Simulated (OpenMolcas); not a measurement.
# At3+: effect of the basis set

```json
{"Program": "OpenMolcas", "Method": "CASSCF", "Active space": "4 electrons in 4 orbitals (6s 6p)", "State averaging": "2S+1 = 3 even, 6 roots; 2S+1 = 1 even, 12 roots; 2S+1 = 5 odd, 1 root; 2S+1 = 3 odd, 9 roots; 2S+1 = 1 odd, 8 roots", "Spin-orbit coupling": "state interaction with AMFI integrals over the reference wave functions, term energies averaged over their components"}
```

A. ANO-R1 [7s6p4d2f], X2C, finite nucleus; cost roughly 12 core-seconds
B. ANO-RCC-VDZP [7s6p4d2f1g], DKH2, point nucleus; cost of the order of 13 core-seconds
C. ANO-R2 [8s7p5d3f1g], X2C, finite nucleus; cost of the order of 13 core-seconds
D. ANO-RCC-VTZP [8s7p5d3f2g], DKH2, point nucleus; cost of the order of 16 core-seconds
E. ANO-RCC-VQZP [9s8p6d4f3g], DKH2, point nucleus; cost of the order of 30 core-seconds
F. ANO-R3 [9s8p6d3f3g2h], X2C, finite nucleus; cost about 50 core-seconds

Energies in eV above 6s2 6p2 3P0.

```tsv
Level	A	B	C	D	E	F
6s2 6p2 3P0	0.0000	0.0000	0.0000	0.0000	0.0000	0.0000
6s2 6p2 3P1	3.1400	3.1912	2.7422	2.8269	2.7174	2.7552
6s2 6p2 3P2 [51 %]	3.9504	4.0026	3.5475	3.6284	3.5173	3.5596
6s2 6p2 1D2 [51 %]	7.5854	7.6928	6.8297	6.9828	6.7746	6.8542
6s2 6p2 1S0	9.1531	9.2763	8.4779	8.6077	8.4176	8.5015
6s 6p3 5S* 2	13.1705	13.2433	12.8181	12.9230	12.7705	12.8314
6s 6p3 3D* 1 [64 %]	17.1265	17.1441	16.8725	16.9207	16.8257	16.8829
6s 6p3 3D* 2 [66 %]	17.7403	17.7937	17.3039	17.3935	17.2457	17.3193
6s 6p3 3D* 3	18.9613	19.0284	18.4141	18.5255	18.3522	18.4373
6s 6p3 3P* 0	20.3434	20.4126	19.8422	19.9344	19.7768	19.8647
6s 6p3 3P* 1 [64 %]	20.9248	20.9889	20.3391	20.4482	20.2715	20.3645
6s 6p3 3S* 1 [56 %]	23.3645	23.3161	22.8241	22.8943	22.7747	22.8484
6s 6p3 1D* 2 [70 %]	24.9714	25.0028	24.1714	24.2966	24.1012	24.2064
6s 6p3 1P* 1 [58 %]	27.5990	27.6144	26.6832	26.8204	26.6123	26.7285
6p4 3P2	34.7287	34.7884	34.4435	34.5277	34.4025	34.4934
6p4 3P0 [59 %]	36.5052	36.5666	36.1881	36.2702	36.1373	36.2380
6p4 3P1	38.2307	38.3455	37.5462	37.7147	37.4764	37.6081
6p4 1D2	39.2410	39.3594	38.6133	38.7627	38.5435	38.6753
```

Among A to F the level of the table that moves most is 6s 6p3 1P* 1 [58 %], by 8100 cm-1 (lowest in E, highest in B).

Terms of s pⁿ other than that of highest spin mix with s² pⁿ⁻² d, which this space lacks; all of them can be thousands of cm-1 off, and some have no real level of that name. Spin-orbit splittings of 6p shells tend to come out small when the coupling is added on scalar orbitals. The basis is small and was not contracted for so high a charge (holds for A; B). Only configurations of the active space appear. Levels that lie high or do not pair safely by name in every column are left out.

A share in square brackets marks a mixed level and gives the weight of the term that names it, the lowest over the columns. * marks odd parity.
